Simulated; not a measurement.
Results of a calculation; reference values are marked as such.
All-electron atom: Pa3+ in [Rn] 5f2. Level of theory: scalar-relativistic Kohn-Sham, B86b exchange with PBE correlation, spin-polarised, spherical densities, finite nucleus; open shells are filled with parallel spins first (spin-orbit coupling, left out, can overturn this in heavy ions); Fermi nuclear charge, rms radius 5.6995 fm (a radial shooting solver on a logarithmic mesh with Libxc functionals).

Normalised radial functions P(r) = r R(r), r in bohr:

r,5d down,6d up
0.002191,0.0002,0.0001
0.00297,0.0004,0.0001
0.004025,0.0010,0.0003
0.005455,0.0021,0.0007
0.007453,0.0048,0.0016
0.0101,0.0104,0.0034
0.01369,0.0220,0.0072
0.01855,0.0453,0.0149
0.02514,0.0890,0.0292
0.03435,0.1662,0.0544
0.04655,0.2774,0.0908
0.06309,0.4036,0.1319
0.0855,0.4743,0.1544
0.1159,0.3709,0.1193
0.1583,0.0011,-0.0032
0.2146,-0.4776,-0.1586
0.2908,-0.6718,-0.2133
0.3941,-0.2516,-0.0593
0.5341,0.5804,0.2147
0.7238,1.1735,0.3434
0.9889,1.1015,0.1330
1.34,0.6272,-0.2899
1.816,0.2230,-0.6371
2.462,0.0460,-0.6991
3.336,0.0048,-0.4981
4.558,0.0002,-0.2207
6.177,0.0000,-0.0558
8.371,0.0000,-0.0067

5d down: eigenvalue -114.86 eV, 2 radial nodes at r = 0.158, 0.435 bohr, <r> = 0.906 bohr, 90 % of the charge inside 1.32 bohr. 6d up (empty): eigenvalue -22.178 eV, 3 radial nodes at r = 0.157, 0.422, 1.10 bohr, <r> = 2.58 bohr, 90 % of the charge inside 3.78 bohr.

Cost: the calculation behind this needed 0.34 s (wall time) on one thread (processor not recorded).
